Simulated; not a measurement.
Program: an electronic-structure code.

input.yaml

```yaml
crystal:
  lattice:
    - [5.105311, 0.0, 0.0]
    - [2.552655, 4.421329, 0.0]
    - [0.0, 0.0, 17.168469]
  atoms:
    - { symbol: Cu, position: [0.1666667, 0.1666667, 0.0582463] }
    - { symbol: Cu, position: [0.6666667, 0.1666667, 0.0582463] }
    - { symbol: Cu, position: [0.1666667, 0.6666667, 0.0582463] }
    - { symbol: Cu, position: [0.6666667, 0.6666667, 0.0582463] }
    - { symbol: Cu, position: [-0.16919242, 0.33643414, 0.17637869] }
    - { symbol: Cu, position: [0.33274264, 0.33618862, 0.17660468] }
    - { symbol: Cu, position: [-0.1652267, 0.82956878, 0.17323134] }
    - { symbol: Cu, position: [0.33469589, 0.83070519, 0.17484759] }
    - { symbol: Cu, position: [-0.00470489, -0.00399422, 0.28800094] }
    - { symbol: Cu, position: [0.50802125, -0.00407842, 0.28882716] }
    - { symbol: Cu, position: [0.0017022, 0.49640911, 0.2975591] }
    - { symbol: Cu, position: [0.50035323, 0.49937849, 0.29992249] }
    - { symbol: Ca, position: [0.23346095, 0.01816606, 0.42399511] }
basis:
  ecutwfc: 420.0
kpoints:
  mp_grid: { grid: [4, 4, 1] }
hamiltonian:
  xc: pbesol
scf:
  occupations: { method: gaussian, width: 0.05 }
  lower_state_search: "off"
  max_iter: 3
neb:
  images: 3
  f_tol: 0.2
  max_iterations: 8
  order_check: false
  constraints: [{ sites: [0, 1, 2, 3] }]
  final_atoms:
    - { symbol: Cu, position: [0.1666667, 0.1666667, 0.0582463] }
    - { symbol: Cu, position: [0.6666667, 0.1666667, 0.0582463] }
    - { symbol: Cu, position: [0.1666667, 0.6666667, 0.0582463] }
    - { symbol: Cu, position: [0.6666667, 0.6666667, 0.0582463] }
    - { symbol: Cu, position: [-0.16725736, 0.33618862, 0.17660468] }
    - { symbol: Cu, position: [0.33080758, 0.33643414, 0.17637869] }
    - { symbol: Cu, position: [-0.16530411, 0.83070519, 0.17484759] }
    - { symbol: Cu, position: [0.3347733, 0.82956878, 0.17323134] }
    - { symbol: Cu, position: [0.00802125, -0.00407842, 0.28882716] }
    - { symbol: Cu, position: [0.49529511, -0.00399422, 0.28800094] }
    - { symbol: Cu, position: [0.00035323, 0.49937849, 0.29992249] }
    - { symbol: Cu, position: [0.5017022, 0.49640911, 0.2975591] }
    - { symbol: Ca, position: [0.73346095, 0.01816606, 0.42399511] }
```

Run as:

```bash
$ dft run input.yaml --threads 4 --pin off --max-ram 10240MiB --backend cpu --events-out ev --progress --plain --runs-dir out
```

Q: Does this input run?

A: No converged result was reached.

```
[...]
Error: did not converge after 3 iterations: dr2 = 2.10e0 (threshold 1.00e-7), under the density mixer `msr1`, which `scf.mixing.algorithm: auto` chose by the deck's other keys (type `scf.mixing.algorithm: msr1` to keep it); raise `scf.max_iter`, which need not help a stalled SCF, or adjust the mixing (`scf.mixing`) or, under a smearing, its width (`scf.occupations.width`, in either direction: another width is another result); this run sums exchange and correlation on more points than the dense …
```

Cost: the run behind this (13 atoms in its input, 3 SCF iterations) lasted 4.5 s of wall time on 4 threads of Intel Xeon Platinum 8559C (Emerald Rapids), with a peak memory of 1.4 GiB. The host was shared, so the time is rough. The program was a development build.
